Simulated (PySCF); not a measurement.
Isomers of C4H14N2Si, mass 118.093 u with the commonest isotopes. Theory: PBE0-D3(BJ)/def2-SVP geometry optimisation, gas phase in PySCF. One conformer each, none proved a minimum here; rigid rotors.

Task: Order these by rotational constant A, largest first.
A. `CN[Si](C)(C)NC` (SiMe2(NHMe)2)
B. `[CH3:1][C:2]([CH3:3])([CH3:4])[NH:5][SiH2:6][NH2:7]` with C2–N5–Si6–N7 -173°, N5–Si6–N7–H 66° and -150°
C. `[CH3:1][N:2]([CH3:3])[SiH2:4][N:5]([CH3:6])[CH3:7]` with C1–N2–Si4–N5 -51°, N2–Si4–N5–C6 141°

Result: B (3760 MHz), C (3671 MHz), A (1904 MHz).

Task: Order these by rotational constant B, smallest first.
A. `CN[Si](C)(C)NC` (SiMe2(NHMe)2)
B. `[CH3:1][N:2]([CH3:3])[SiH2:4][N:5]([CH3:6])[CH3:7]` with C1–N2–Si4–N5 -51°, N2–Si4–N5–C6 141°
C. `[CH3:1][C:2]([CH3:3])([CH3:4])[NH:5][SiH2:6][NH2:7]` with C2–N5–Si6–N7 -173°, N5–Si6–N7–H 66° and -150°

Result: C (1134 MHz), B (1250 MHz), A (1889 MHz).

Task: Order these by out-of-plane moment Σ m c² = (Ia + Ib − Ic)/2, largest first.
A. `[CH3:1][N:2]([CH3:3])[SiH2:4][N:5]([CH3:6])[CH3:7]` with C1–N2–Si4–N5 -51°, N2–Si4–N5–C6 141°
B. `[CH3:1][C:2]([CH3:3])([CH3:4])[NH:5][SiH2:6][NH2:7]` with C2–N5–Si6–N7 -173°, N5–Si6–N7–H 66° and -150°
C. SiMe2(NHMe)2 (`CN[Si](C)(C)NC`)

Result: C (88.56 u·Å²), B (59.12 u·Å²), A (57.09 u·Å²).

```json
{"SMILES": "CC(C)(C)N[SiH2]N", "point group": "C1", "Ia (u·Å²)": "134.42", "Ib (u·Å²)": "445.62", "Ic (u·Å²)": "461.80", "κ": "-0.97", "μa (D)": "0.26", "μb (D)": "0.83", "μc (D)": "0.11"}
{"SMILES": "CN(C)[SiH2]N(C)C", "point group": "C2", "Ia (u·Å²)": "137.65", "Ib (u·Å²)": "404.46", "Ic (u·Å²)": "427.94", "κ": "-0.94", "μa (D)": "0.00", "μb (D)": "0.85", "μc (D)": "0.00"}
{"SMILES": "CN[Si](C)(C)NC", "point group": "C2", "Ia (u·Å²)": "265.46", "Ib (u·Å²)": "267.48", "Ic (u·Å²)": "355.83", "κ": "0.94", "μa (D)": "0.00", "μb (D)": "0.01", "μc (D)": "0.00"}
```

Time and hardware: 3 timed runs behind this (PBE0-D3(BJ)/def2-SVP geometry optimisation; inputs of 21 atoms) took 51 s to 2.7 min of wall time each, on 1 to 2 threads of AMD EPYC 9R45 or Arm Neoverse V1 (where recorded). Some hosts were shared with other jobs.
